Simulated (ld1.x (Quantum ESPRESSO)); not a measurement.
# Wu–Cohen PAW dataset for polonium (Po), fully relativistic all-electron reference.

| Quantity | Value |
| --- | --- |
| Element | polonium |
| Generator | ld1.x (Quantum ESPRESSO) 7.5 |
| Type | PAW |
| Functional | Wu–Cohen |
| Relativity | fully relativistic |
| Frozen core | [Xe] 4f14 |
| Valence charge | 16 |
| Reference configuration | 5d10 6s1 6p5 |
| Partial waves | 6s (bound): rcut 1.05, rcutus 1.45 bohr; 6s channel at -0.35 Ry: rcut 1.05, rcutus 1.45 bohr; 6p (bound): rcut 1.30, rcutus 1.80 bohr; 6p channel at 0.6 Ry: rcut 1.30, rcutus 1.80 bohr; 5d (bound): rcut 1.30, rcutus 1.45 bohr; 5d channel at -1.75 Ry: rcut 1.30, rcutus 1.45 bohr |
| Local potential | all-electron potential smoothed inside 1.20 bohr (lloc = -2) |
| Core correction | Bessel-smoothed model core inside 0.85 bohr |
| Augmentation charge | BESSEL, radius 1.20 bohr |

Open shells are filled in proportion to 2j + 1 (rel_dist='average').

All-electron outer shells of the reference configuration (Wu–Cohen, scalar-relativistic, ld1.x):

| shell | level (eV) | outermost node (bohr) | outermost maximum (bohr) |
| --- | --- | --- | --- |
| 5s | -173.62 | 0.43 | 0.76 |
| 5p | -107.83 | 0.47 | 0.83 |
| 5d | -34.75 | 0.50 | 0.99 |
| 6s | -17.95 | 0.96 | 1.77 |
| 6p | -6.29 | 1.10 | 2.27 |

Is a potential produced?

No. ld1.x (Quantum ESPRESSO) 7.5 stopped with "new_paw_hamiltonian: negative rho": the pseudo-density turned negative during the self-consistent test, most likely because a state had been found with a wrong node count and its wave set to zero before. Before that it printed "Warning: n=1, l=0 expected 0 nodes, found 1".

Timing: the run behind this lasted 1.1 s of wall time on one thread (processor not recorded).
